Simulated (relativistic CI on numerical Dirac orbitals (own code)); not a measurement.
Sensitivity of the levels of Ra⁴⁸⁺ to α and to the nuclear radius

These numbers are calculated, not measured: Dirac-Coulomb-Breit CI, orbitals from a KLI potential per configuration, derivatives by finite differences, unscaled Slater integrals, QED left out (own radial code, finite nucleus).

Configuration list (outside the closed core [Ar] 3d10 4s2): 4p⁶4d⁴, 4p⁶4d³4f, 4p⁵4d⁵, 4p⁶4d²4f², 4p⁶4d²5s². Levels of other configurations are missing.

With x = (α/α₀)² − 1 an excitation energy changes as ω = ω₀ + qx; K = 2q/ω₀ is the relative enhancement. Terms are leading LS components, so labels can repeat. The field-shift factor is F = δν/δ⟨r²⟩ for the transition from the lowest level.

Lowest level 4p⁶4d⁴ ³P0.

```
     Level  ω₀ (cm⁻¹)  q (cm⁻¹)     K  F (GHz/fm²)
4p⁶4d⁴ ⁵D1     331332    380400   2.3         21.7
4p⁶4d⁴ ³F4     387596    378000  1.95         22.4
4p⁶4d⁴ ⁵D2     398123    389000  1.95         23.1
4p⁶4d⁴ ³F3     412058    385500  1.87         23.1
4p⁶4d⁴ ⁵D0     700095    759200  2.17         43.9
4p⁶4d⁴ ⁵D2     700913    750800  2.14         43.6
4p⁶4d⁴ ³H4     716988    759600  2.12         44.2
4p⁶4d⁴ ⁵D3     722759    760500   2.1         44.3
4p⁶4d⁴ ³H5     743219    755500  2.03         44.4
4p⁶4d⁴ ¹I6     759320    754900  1.99         44.6
4p⁶4d⁴ ³D1     759892    764000  2.01           45
4p⁶4d⁴ ³F3     773913    754200  1.95         44.8
4p⁶4d⁴ ³G4     780264    759100  1.95         45.1
```

At this charge energies of transitions that change n are usually good to better than 1 %, and those within a shell (Δn = 0) to a few per cent.
